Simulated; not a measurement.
## Molecular dynamics of BClFH$_{2}$N

Input:

```yaml
crystal:
  periodic: [false, false, false]
  atoms:
    - { symbol: B, position_ang: [0.021547, 0.014514, 0.060888] }
    - { symbol: "N", position_ang: [-0.006598, -0.000346, 1.458091] }
    - { symbol: H, position_ang: [-0.882762, -0.084829, 1.999093] }
    - { symbol: H, position_ang: [0.84134, 0.07186, 2.046262] }
    - { symbol: F, position_ang: [1.129044, 0.121374, -0.635075] }
    - { symbol: Cl, position_ang: [-1.570271, -0.122573, -0.809259] }
basis:
  gaussian: { orbitals: STO-3G }
hamiltonian:
  xc: cam_b3lyp
md:
  timestep: 3.0
  n_steps: 40
  ensemble: nve
  temperature: 50.0
  initial_velocities: maxwell_boltzmann
  seed: 124076
```

Launched with:

```bash
$ dft run input.yaml --threads 1 --pin off --max-ram 2048MiB --backend cpu --events-out ev --progress --plain --runs-dir out
```

It starts from a relaxed structure.

Output, in part (step lines, the closing report, with atoms numbered from 0):

```
md step     0: t =     0.00 fs  T =    50.0 K  F+E_penalty+E_count = -17235.78344753 eV  E_kin = 0.025852 eV  conserved = -17235.75759553 eV  (21 SCF iters)
md step     1: t =     3.00 fs  T =    62.0 K  F+E_penalty+E_count = -17235.75039643 eV  E_kin = 0.032055 eV  conserved = -17235.71834100 eV  (25 SCF iters)
md step     2: t =     6.00 fs  T =   124.5 K  F+E_penalty+E_count = -17235.50797810 eV  E_kin = 0.064386 eV  conserved = -17235.44359166 eV  (25 SCF iters)
md step     3: t =     9.00 fs  T =   849.1 K  F+E_penalty+E_count = -17234.46486428 eV  E_kin = 0.439037 eV  conserved = -17234.02582693 eV  (24 SCF iters)
md step     4: t =    12.00 fs  T =  2962.4 K  F+E_penalty+E_count = -17230.88452303 eV  E_kin = 1.531699 eV  conserved = -17229.35282380 eV  (33 SCF iters)
md step     5: t =    15.00 fs  T =  4341.8 K  F+E_penalty+E_count = -17226.57187099 eV  E_kin = 2.244859 eV  conserved = -17224.32701240 eV  (36 SCF iters)
md step     6: t =    18.00 fs  T =  6484.7 K  F+E_penalty+E_count = -17228.26992991 eV  E_kin = 3.352826 eV  conserved = -17224.91710356 eV  (31 SCF iters)
md step     7: t =    21.00 fs  T = 41450496.4 K  F+E_penalty+E_count = -17050.07171714 eV  E_kin = 21431.564499 eV  conserved = 4381.49278203 eV  (35 SCF iters)
md step     8: t =    24.00 fs  T = 168520900.4 K  F+E_penalty+E_count = -17211.49538931 eV  E_kin = 87132.045635 eV  conserved = 69920.55024525 eV  (569 SCF iters)
md step     9: t =    27.00 fs  T = 168529460.3 K  F+E_penalty+E_count = -17216.72830222 eV  E_kin = 87136.471431 eV  conserved = 69919.74312850 eV  (376 SCF iters)
md step    10: t =    30.00 fs  T = 168584233.6 K  F+E_penalty+E_count = -17204.33039776 eV  E_kin = 87164.791397 eV  conserved = 69960.46099917 eV  (414 SCF iters)
md step    11: t =    33.00 fs  T = 168732215.1 K  F+E_penalty+E_count = -17204.00917264 eV  E_kin = 87241.303791 eV  conserved = 70037.29461797 eV  (527 SCF iters)
md step    12: t =    36.00 fs  T = 168724611.3 K  F+E_penalty+E_count = -17198.83025290 eV  E_kin = 87237.372307 eV  conserved = 70038.54205389 eV  (322 SCF iters)
md step    13: t =    39.00 fs  T = 168732747.5 K  F+E_penalty+E_count = -17204.22490187 eV  E_kin = 87241.579032 eV  conserved = 70037.35412992 eV  (287 SCF iters)
md step    14: t =    42.00 fs  T = 168737132.0 K  F+E_penalty+E_count = -17206.21023915 eV  E_kin = 87243.846019 eV  conserved = 70037.63578031 eV  (256 SCF iters)
md step    15: t =    45.00 fs  T = 168735583.9 K  F+E_penalty+E_count = -17205.54219666 eV  E_kin = 87243.045562 eV  conserved = 70037.50336535 eV  (292 SCF iters)
md step    16: t =    48.00 fs  T = 168732387.5 K  F+E_penalty+E_count = -17202.98136070 eV  E_kin = 87241.392913 eV  conserved = 70038.41155255 eV  (269 SCF iters)
md step    17: t =    51.00 fs  T = 168733583.0 K  F+E_penalty+E_count = -17204.13115060 eV  E_kin = 87242.011048 eV  conserved = 70037.87989708 eV  (353 SCF iters)
md step    18: t =    54.00 fs  T = 168731054.3 K  F+E_penalty+E_count = -17202.58872293 eV  E_kin = 87240.703608 eV  conserved = 70038.11488481 eV  (346 SCF iters)
md step    19: t =    57.00 fs  T = 168728645.4 K  F+E_penalty+E_count = -17201.32035621 eV  E_kin = 87239.458095 eV  conserved = 70038.13773892 eV  (359 SCF iters)
md step    20: t =    60.00 fs  T = 168727868.1 K  F+E_penalty+E_count = -17200.91845916 eV  E_kin = 87239.056218 eV  conserved = 70038.13775893 eV  (371 SCF iters)
md step    21: t =    63.00 fs  T = 168728798.2 K  F+E_penalty+E_count = -17201.40431588 eV  E_kin = 87239.537106 eV  conserved = 70038.13279057 eV  (359 SCF iters)
md step    22: t =    66.00 fs  T = 168731097.6 K  F+E_penalty+E_count = -17202.65205838 eV  E_kin = 87240.725986 eV  conserved = 70038.07392743 eV  (355 SCF iters)
md step    23: t =    69.00 fs  T = 168732250.9 K  F+E_penalty+E_count = -17203.53280684 eV  E_kin = 87241.322287 eV  conserved = 70037.78948013 eV  (428 SCF iters)
md step    24: t =    72.00 fs  T = 168729863.4 K  F+E_penalty+E_count = -17201.37190367 eV  E_kin = 87240.087831 eV  conserved = 70038.71592747 eV  (406 SCF iters)
md step    25: t =    75.00 fs  T = 168732277.4 K  F+E_penalty+E_count = -17203.51130273 eV  E_kin = 87241.335992 eV  conserved = 70037.82468877 eV  (390 SCF iters)
md step    26: t =    78.00 fs  T = 168730947.1 K  F+E_penalty+E_count = -17202.54344595 eV  E_kin = 87240.648165 eV  conserved = 70038.10471894 eV  (355 SCF iters)
md step    27: t =    81.00 fs  T = 168728563.2 K  F+E_penalty+E_count = -17201.25497857 eV  E_kin = 87239.415578 eV  conserved = 70038.16059927 eV  (392 SCF iters)
md step    28: t =    84.00 fs  T = 168727570.8 K  F+E_penalty+E_count = -17200.73530326 eV  E_kin = 87238.902472 eV  conserved = 70038.16716920 eV  (390 SCF iters)
md step    29: t =    87.00 fs  T = 168728323.0 K  F+E_penalty+E_count = -17201.12878776 eV  E_kin = 87239.291427 eV  conserved = 70038.16263894 eV  (535 SCF iters)
md step    30: t =    90.00 fs  T = 168730565.1 K  F+E_penalty+E_count = -17202.33294717 eV  E_kin = 87240.450670 eV  conserved = 70038.11772260 eV  (599 SCF iters)
md step    31: t =    93.00 fs  T = 168732288.1 K  F+E_penalty+E_count = -17203.46841554 eV  E_kin = 87241.341495 eV  conserved = 70037.87307924 eV  (709 SCF iters)
md step    32: t =    96.00 fs  T = 168729790.9 K  F+E_penalty+E_count = -17201.58591054 eV  E_kin = 87240.050380 eV  conserved = 70038.46446908 eV  (441 SCF iters)
md step    33: t =    99.00 fs  T = 168731408.8 K  F+E_penalty+E_count = -17203.31084645 eV  E_kin = 87240.886888 eV  conserved = 70037.57604167 eV  (409 SCF iters)
md step    34: t =   102.00 fs  T = 168731052.6 K  F+E_penalty+E_count = -17202.87666987 eV  E_kin = 87240.702723 eV  conserved = 70037.82605305 eV  (511 SCF iters)
md step    35: t =   105.00 fs  T = 168728779.3 K  F+E_penalty+E_count = -17201.62043300 eV  E_kin = 87239.527316 eV  conserved = 70037.90688272 eV  (1385 SCF iters)
md step    36: t =   108.00 fs  T = 168727601.9 K  F+E_penalty+E_count = -17201.00017145 eV  E_kin = 87238.918543 eV  conserved = 70037.91837148 eV  (492 SCF iters)
md step    37: t =   111.00 fs  T = 168728087.5 K  F+E_penalty+E_count = -17201.25503547 eV  E_kin = 87239.169618 eV  conserved = 70037.91458281 eV  (491 SCF iters)
md step    38: t =   114.00 fs  T = 168730045.1 K  F+E_penalty+E_count = -17202.30468355 eV  E_kin = 87240.181808 eV  conserved = 70037.87712439 eV  (511 SCF iters)
md step    39: t =   117.00 fs  T = 168731816.7 K  F+E_penalty+E_count = -17203.41564088 eV  E_kin = 87241.097793 eV  conserved = 70037.68215168 eV  (472 SCF iters)
md step    40: t =   120.00 fs  T = 168729818.5 K  F+E_penalty+E_count = -17202.06030244 eV  E_kin = 87240.064626 eV  conserved = 70038.00432335 eV  (2097 SCF iters)
Total energy: -17202.06047615 eV, -632.1640625231 hartree
Atom 0 at     0.978877     0.204946    -0.540963 Å, force    14.126234     0.647856   -13.119359 eV/Å
Atom 1 at  -251.128300   -49.644181  -115.753251 Å, force     0.000007    -0.000004     0.000013 eV/Å
Atom 2 at   121.646632     9.140361    44.985443 Å, force    -0.000210    -0.000018    -0.000076 eV/Å
Atom 3 at  3473.448298   687.801436  1647.695052 Å, force    -0.000000    -0.000000     0.000000 eV/Å
Atom 4 at     0.182213     0.168476     0.200129 Å, force   -14.138720    -0.649616    13.107400 eV/Å
Atom 5 at    -4.357188    -0.408120    -2.776156 Å, force     0.012690     0.001782     0.012021 eV/Å
Dipole moment:   235.733575    45.488519   111.790105 e Å
```

All steps were run. The conserved energy changed by up to 1.5e+07 meV per atom, so the integration failed: the time step of 3 fs is too long for the fastest motions that this run met, and the later frames carry no physical meaning.

Parted: B1–N2 1.40 → 281.63 Å, B1–Cl6 1.82 → 5.82 Å, N2–H3 1.03 → 410.19 Å, N2–H4 1.03 → 4186.41 Å. It ends as BF + Cl + H + H + N. Pairs count as bonded within 1.25 times the sum of covalent radii (0.12 Å more for H–H).

Last frame:

```xyz
6
Properties=species:S:1:pos:R:3
B 0.979 0.205 -0.541
N -251.128 -49.644 -115.753
H 121.647 9.140 44.985
H 3473.448 687.801 1647.695
F 0.182 0.169 0.200
Cl -4.357 -0.408 -2.776
```

Time of the run: 4.9 min on 1 thread of Arm Neoverse V2, on a shared host, peak memory 0.093 GiB.
